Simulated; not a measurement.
The numbers below are computed, except where a source is named.
All-electron atom: Hs II in [Rn] 5f14 6d5 7s2.

Level of theory: scalar-relativistic Kohn-Sham, Slater X-alpha with alpha = 0.571, spin-unpolarised, spherical densities, point nucleus (a radial shooting solver on a logarithmic mesh with Libxc functionals).

Energy parts (hartree):
part                    energy
total              -42504.4553
kinetic             55301.0318
electron-nucleus  -112536.6034
Hartree             15248.5081
exchange             -517.3918

Orbitals (lengths in bohr, moments of r in powers of bohr; <r^-3> diverges for s and p1/2):
orbital  occ.  eigenvalue (hartree)      <r^2>      <r>  <r^-3>
1s          2             -6424.941  0.0001584  0.01045       -
2s          2             -1283.947   0.002319  0.04393       -
2p          6             -983.5011   0.002346  0.04364   97360
3s          2             -340.0208    0.01505   0.1144       -
3p          6             -259.6087    0.01769   0.1233   25200
3d         10             -208.0440    0.01503   0.1135    2328
4s          2             -94.88258    0.06759   0.2447       -
4p          6             -68.90758    0.08442   0.2727    7178
4d         10             -49.30143    0.09109   0.2816   621.4
4f         14             -30.51267    0.08345   0.2688   145.2
5s          2             -23.70713     0.2648   0.4866       -
5p          6             -15.15811     0.3538   0.5614    1996
5d         10              -8.16357     0.4634   0.6393   149.4
5f         14              -1.77175     0.7706   0.8090   23.00
6s          2              -4.11292      1.171    1.025       -
6p          6              -1.97821      1.892    1.298   352.8
6d          5              -0.43340      4.752    2.015   12.79
7s          2              -0.51379      7.931    2.654       -

The highest occupied level is 6d at -11.793 eV. The density falls to 0.001 e/bohr^3 at r = 4.40 bohr. For comparison, the ionisation energy in NIST's Atomic Spectra Database is 18.2 eV (semi-empirical). In exact Kohn-Sham theory the highest level is minus the ionisation energy, but local and semilocal functionals leave it too shallow, through self-interaction and a potential that decays too fast; potentials with the right tail come closer. Summed over all electrons, <r^2> = 74.42 bohr^2, which gives a Langevin (diamagnetic) susceptibility term of -58.9 x 10^-6 cm^3/mol.

Beside tabulated values, note that spin-unpolarised runs miss the spin-polarisation part of the exchange energy of open shells, and scalar-relativistic runs lack spin-orbit coupling.

Time and hardware: the calculation behind this took 0.22 s (wall time) on one thread (processor not recorded).
